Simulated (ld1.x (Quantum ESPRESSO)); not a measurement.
## Before and after: TM semilocal potential for plutonium (Pu)

- Element: plutonium
- Generator: ld1.x (Quantum ESPRESSO) 7.5
- Type: norm-conserving Troullier–Martins (semilocal form)
- Functional: PBE
- Relativity: scalar-relativistic
- Frozen core: [Xe] 4f14 5d10
- Valence charge: 16
- Reference configuration: 5f6 6s2 6p6 6d0 7s0 7p0 (charge +2)
- Partial waves: 6s (bound): rc 2.15 bohr; 6d (bound, empty): rc 2.70 bohr; 5f (bound): rc 1.40 bohr; 6p (bound): rc 1.95 bohr
- Local potential: the p channel
- Core correction: none

All-electron outer shells of the reference configuration (PBE, scalar-relativistic, ld1.x):

```json
{"shell": "5p", "level (eV)": "-236.20", "outermost node (bohr)": "0.39", "outermost maximum (bohr)": "0.67"}
{"shell": "5d", "level (eV)": "-119.20", "outermost node (bohr)": "0.41", "outermost maximum (bohr)": "0.76"}
{"shell": "6s", "level (eV)": "-62.41", "outermost node (bohr)": "0.75", "outermost maximum (bohr)": "1.29"}
{"shell": "6p", "level (eV)": "-35.74", "outermost node (bohr)": "0.85", "outermost maximum (bohr)": "1.56"}
{"shell": "5f", "level (eV)": "-15.21", "outermost node (bohr)": "0.42", "outermost maximum (bohr)": "0.99"}
{"shell": "7s", "level (eV)": "-14.60", "outermost node (bohr)": "1.68", "outermost maximum (bohr)": "3.18"}
{"shell": "6d", "level (eV)": "-13.14", "outermost node (bohr)": "1.03", "outermost maximum (bohr)": "2.27"}
{"shell": "7p", "level (eV)": "-9.71", "outermost node (bohr)": "2.11", "outermost maximum (bohr)": "4.08"}
```

Change: wave 6p (bound): rc 1.95 bohr becomes 6p (bound): rc 2.56 bohr.

Cutoffs: the cutoffs (Ry, on a coarse ladder) from which the occupation-weighted sum of valence levels, in a spherical-Bessel basis at the reference potential, stays within 10 and 1 mRy of its value at 400 Ry; they do not see the model core or the augmentation charge, which bear on the density cutoff. Errors are all-electron minus pseudo energies relative to the spin-unpolarised reference configuration.

Problem. Predict the effect on cutoff, ghosts and configuration errors.

Solution. The potential gets neither clearly harder nor softer (120 Ry and 140 Ry → 120 Ry and 140 Ry); the f channel sets the loose cutoff, while the largest relative change is in p, which becomes softer; of the 7 tests that both files solve, the error grows in 1 and shrinks in 1 by more than 15 % and 0.3 meV (median size 1486.4 → 1509.8 meV); neither file shows a bound ghost at the reference potential, the only one tested. A semilocal file is local in each channel, so a ghost entry of none says nothing of the separable form that plane-wave codes build from it.

```csv
quantity,base,changed
"cutoff, loose",120 Ry,120 Ry
"cutoff, tight",140 Ry,140 Ry
loose cutoff by channel (10 mRy a level),"s 18 Ry, f 100 Ry, p 25 Ry","s 18 Ry, f 100 Ry, p 10 Ry"
bound ghosts,none,none
"error for 5f6 6s2 6p6 6d0 7s2 7p0, meV [ΔE -18.05 eV]",+1679,+1680
"error for 5f6 6s2 6p6 6d0 7s1 7p0, meV [ΔE -11.72 eV]",+1111,+1112
"error for 5f5 6s2 6p6 6d0 7s0 7p0, meV [ΔE 21.66 eV]",+49,+105
"error for 5f5 6s2 6p6 6d1 7s1 7p0, meV [ΔE -9.30 eV]",+1486,+1510
"error for 5f5 6s2 6p6 6d0 7s2 7p0, meV [ΔE -10.89 eV]",+3104,+3123
"error for 5f6 6s2 6p5 6d0 7s2 7p0, meV [ΔE 8.83 eV]",+2680,+2691
"error for 5f6 6s2 6p6 6d1 7s0 7p0, meV [ΔE -9.52 eV]",+1.5,+0.6
s: phases at 2.97 bohr within 0.05 rad from the reference energy up to (Ry; the scan ends near 5),-2.0,-2.0
p: phases at 2.97 bohr within 0.05 rad from the reference energy up to (Ry; the scan ends near 5),-0.0,-0.7
d: phases at 2.97 bohr within 0.05 rad from the reference energy up to (Ry; the scan ends near 5),1.8,1.8
f: phases at 2.97 bohr within 0.05 rad from the reference energy up to (Ry; the scan ends near 5),to the end of the scan,to the end of the scan
```

Base: These tests converged, but a pseudo level misses the all-electron one widely, so the file describes the atom poorly there or has found another state: 5f6 6s2 6p6 6d0 7s2 7p0: 5f by 1.0 eV; 5f5 6s2 6p6 6d0 7s0 7p0: empty 7s by 2.4 eV. Changed file: These tests converged, but a pseudo level misses the all-electron one widely, so the file describes the atom poorly there or has found another state: 5f6 6s2 6p6 6d0 7s2 7p0: 5f by 1.0 eV; 5f5 6s2 6p6 6d0 7s0 7p0: empty 7s by 2.4 eV.

The phases are scanned on a grid, which can step over a narrow ghost, so a range of agreement may be shorter than given.

Timing: of two timed runs behind this, the shorter took 2.6 s of wall time and the longer 3.9 s, on one thread (processor not recorded).
